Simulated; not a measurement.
Species: C12H16, SMILES `CC1(C)C=CC2=C1C=CC2(C)C` with one electron removed (charge 1, multiplicity 2).

### Question
Give a relaxed geometry from the program with PBE-D3(BJ)/def2-SVP.

### Answer
the end point of this relaxation (outside a Z-matrix the atoms follow the SMILES, hydrogens last).
Z-matrix (Å, degrees):
```
C
C 1 1.4194
C 2 1.3947 1 107.63
H 2 1.0986 3 125.59 1 -180.00
H 3 1.1013 2 125.09 4 0.00
C 1 1.4209 2 109.45 4 180.00
C 6 1.4194 1 109.45 2 180.00
C 7 1.3947 6 107.63 1 0.00
H 7 1.0986 8 125.59 6 -180.00
H 8 1.1013 7 125.09 9 0.00
C 6 1.5069 7 139.99 9 0.00
C 1 1.5069 2 139.99 4 0.00
C 11 1.5500 6 111.98 7 -62.62
H 13 1.1071 11 111.74 6 -53.85
H 13 1.1077 14 108.57 11 121.45
H 13 1.1078 14 108.65 15 117.14
C 12 1.5500 1 111.98 2 62.62
H 17 1.1071 12 111.74 1 53.85
H 17 1.1077 18 108.57 12 -121.45
H 17 1.1078 18 108.65 19 -117.14
C 11 1.5500 6 111.98 7 62.62
H 21 1.1071 11 111.74 6 53.85
H 21 1.1077 22 108.57 11 -121.45
H 21 1.1078 22 108.65 23 -117.14
C 12 1.5500 1 111.98 2 -62.62
H 25 1.1071 12 111.74 1 -53.85
H 25 1.1077 26 108.57 12 121.45
H 25 1.1078 26 108.65 27 117.14
```
